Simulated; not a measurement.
Isolated molecules relaxed with PBE0-D4/def2-TZVP; ΔE leaves out vibrations. CBS: MP2 limit from def2 TZ/QZ plus the TZ coupled-cluster correction, frozen cores. DFT in def2-TZVPP. B3LYP here is the variant with VWN-RPA as its local correlation; programs differ in this. One conformer a species, not always the lowest.

`[OH][Al]([OH])[OH]` + `C=C[Si](N)(O)F` → `C=[CH][Al]([OH])[OH]` + `N[Si](O)(O)F`  (redistribution)

(1) Is it downhill or uphill in electronic energy at CCSD(T)/CBS, and by how much? (An estimate is asked.)

(2) What do these levels give: PBE-D4, r2SCAN-D4, PBE0-D4, ωB97X-V, ωB97M-V, r2SCAN, PBE0, B3LYP, SCS-MP2/def2-TZVPP, CCSD(T)/def2-TZVPP, HF/def2-QZVPP, MP2/def2-QZVPP? (Best estimate.)

Largest T1 diagnostic among the species: 0.013.

## Answers

(1) The calculation gave: Uphill: ΔE = +3.8 kcal/mol.

(2) The calculation gave: PBE-D4 4.1, r2SCAN-D4 3.6, PBE0-D4 3.6, ωB97X-V 3.6, ωB97M-V 3.3, r2SCAN 3.4, PBE0 3.1, B3LYP 3.3, SCS-MP2/def2-TZVPP 4.1, CCSD(T)/def2-TZVPP 3.7, HF/def2-QZVPP 1.7, MP2/def2-QZVPP 4.4 kcal/mol.

The D4 term adds +0.8 kcal/mol with B3LYP and +0.4 kcal/mol with PBE0; it sums over pairs of atoms, weighted by their polarisabilities, and B3LYP, whose exchange is more repulsive, gets the larger term. In def2-TZVPP, CCSD(T) changes the Hartree–Fock value by +2.0 kcal/mol (the triples alone add +0.2 kcal/mol) and MP2 changes it by +2.6 kcal/mol.

Wall times of runs on species here (7 to 12 atoms): PBE-D4/def2-TZVPP single point (4 runs), 1 to 3.5 s each; r2SCAN-D4/def2-TZVPP single point (4 runs), 1.7 to 6.5 s each; MP2/def2-QZVPP single point (4 runs), 6 to 34 s each; CCSD(T)/def2-TZVPP single point (4 runs), 16 s to 6.5 min each. They ran on 4 threads of various Arm Neoverse and Intel Xeon processors (where recorded). Some hosts were shared, so the times are rough. The program was a development build.
